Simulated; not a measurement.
Species: the americium ion Am+. Configuration: [Rn] 5f7 7s1. All-electron calculation, scalar-relativistic Kohn-Sham, PBE, spin-polarised, spherical densities, finite nucleus; open shells are filled with parallel spins first (spin-orbit coupling, left out, can overturn this in heavy ions); Fermi nuclear charge, rms radius 5.9048 fm. Program: a radial shooting solver on a logarithmic mesh with Libxc functionals.

Radial electron density D(r) = 4 pi r^2 rho(r):

r (bohr)   D(r) (e/bohr)   spin D(r)
0.0005291          11.31    0.000251
0.0007287          17.38    0.000382
0.0009955          25.98    0.000564
0.001371           38.41    0.000816
0.001888           55.18     0.00114
0.0026             76.28     0.00149
0.003552           99.45     0.00179
0.004891           121.9     0.00188
0.006736           136.4     0.00153
0.009276           137.3    0.000618
0.01267            127.1   -0.000511
0.01745            121.7   -0.000983
0.02403            141.9  -0.0000616
0.0331             178.6    0.000362
0.04522            185.2    -0.00233
0.06227            155.0     0.00761
0.08575            159.7       0.105
0.1181             181.8       0.445
0.1613             134.7        1.08
0.2222             118.5        1.52
0.306              128.6       0.777
0.4214             69.34   -0.000281
0.5756             44.42        1.88
0.7927             35.63        5.37
1.092              19.51        6.00
1.503              11.30        3.59
2.054              5.065        1.45
2.828              1.474       0.683
3.895             0.4410       0.372
5.364             0.1091       0.107
7.328            0.01205      0.0120
10.09          0.0003073    0.000307

D(r) has 4 maxima, at r = 0.00803, 0.0404, 0.113, 0.278 bohr, and minima at 0.0164, 0.0713, 0.199 bohr, inside which lie 1.82, 10.80, 30.13 electrons.

Time and hardware: the calculation behind this took 0.37 s on one thread (processor not recorded).
